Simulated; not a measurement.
The numbers below are computed, except where a source is named.
Problem. The table gives one normalised radial function P(r) = r R(r) (large component) of No in [Rn] 5f14 7s1.75 7p0.25 (r in bohr). Level of theory: Dirac Kohn-Sham, PW91, spin-unpolarised, spherical densities, finite nucleus; open shells fill j = l - 1/2 first; Fermi nuclear charge, rms radius 5.9 fm (estimated from 0.836 A^(1/3) + 0.57 fm) (a radial shooting solver on a logarithmic mesh with Libxc functionals).

| r | P |
|---|---|
| 0.001159 | 0.0046 |
| 0.001635 | 0.0061 |
| 0.002288 | 0.0082 |
| 0.003227 | 0.0112 |
| 0.004552 | 0.0153 |
| 0.00637 | 0.0206 |
| 0.008985 | 0.0273 |
| 0.01267 | 0.0344 |
| 0.01788 | 0.0391 |
| 0.02502 | 0.0361 |
| 0.03529 | 0.0187 |
| 0.04978 | -0.0148 |
| 0.07021 | -0.0483 |
| 0.09825 | -0.0456 |
| 0.1386 | 0.0143 |
| 0.1955 | 0.0728 |
| 0.2758 | 0.0264 |
| 0.3859 | -0.0854 |
| 0.5443 | -0.0765 |
| 0.7678 | 0.0871 |
| 1.074 | 0.1768 |
| 1.516 | 0.0587 |
| 2.138 | -0.1826 |
| 3.016 | -0.3906 |
| 4.22 | -0.4658 |
| 5.952 | -0.3830 |
| 8.396 | -0.2311 |
| 11.84 | -0.0907 |
| 16.57 | -0.0185 |
| 23.38 | -0.0019 |

Which n and l does it have? It may be an empty orbital.

Solution. n = 7, l = 1: the number of nodes gives n - l - 1 = 5, the rise at small r points to l (for j = l - 1/2 the large component starts outside the nucleus as r^gamma with gamma = sqrt(l^2 - (Z/c)^2) = 0.67 and the r^(l+1) term takes over further out; the orbital of l - 1 with the same j starts with the same power, but with a larger coefficient, and does not steepen), and the extent must fit the shell. The curve is that of 7p1/2; the two j differ most near the nucleus, where j = l - 1/2 has the larger amplitude, and in heavy atoms j = l - 1/2 is also the more compact. 7p1/2: eigenvalue -1.490 eV, 5 radial nodes at r = 0.0434, 0.130, 0.298, 0.650, 1.66 bohr, <r> = 5.37 bohr, 90 % of the charge inside 8.40 bohr.

Run time: the run behind this took 0.28 s (wall time) on one thread (processor not recorded).
